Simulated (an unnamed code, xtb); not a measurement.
One start relaxed at several levels (xtb for GFN2-xTB, else the unnamed code in def2-TZVP; the unnamed code runs restricted): Si(OH)4, start shape: tetrahedral.

```xyz
9

Si     0.0233     0.0091     0.0787
O      0.5630     1.1530     1.2828
H      0.7361     0.7748     2.1590
O     -0.2434     0.8390    -1.4344
H     -0.0654     1.7924    -1.4161
O     -1.4670    -0.7322     0.6066
H     -2.0655    -1.0030    -0.1070
O      1.2408    -1.2235    -0.1402
H      1.2780    -1.6096    -1.0292
```
Charge 0, spin multiplicity 1.

The start has about Cs symmetry, which a relaxation tends to keep; saddle points are then followed down their imaginary modes, and whether a run stops on one can hang on numerical noise. Bonds are judged by distance (1.2 times the sum of covalent radii, 1.32 for bridging hydrogen, 1.5 where pieces are held stiffly; atoms across a flat four-ring of two O, N, S or halogen bridges, and doubly bridged s-block atoms, are not joined).

| level | first stationary point | lowering from it (kcal/mol) | final structure | point group | O–Si bonds (Å) | O–H bonds (Å) | lowest mode (cm⁻¹) | rough cost (core-s, shared machine) |
|---|---|---|---|---|---|---|---|---|
| GFN2-xTB | first-order saddle, 178i cm⁻¹ | 1.7 | same bonds, tetrahedral | S4 | 1.625 | 0.952 | 203 | - |
| PBE | saddle of order 3, 271i, 200i, 41i cm⁻¹ | 3.3 | same bonds, tetrahedral | S4 | 1.649 | 0.970 | 188 | 400 |
| PBE0 | saddle of order 2, 282i, 175i cm⁻¹ | 3.1 | same bonds, tetrahedral | S4 | 1.631 | 0.958 | 193 | 600 |
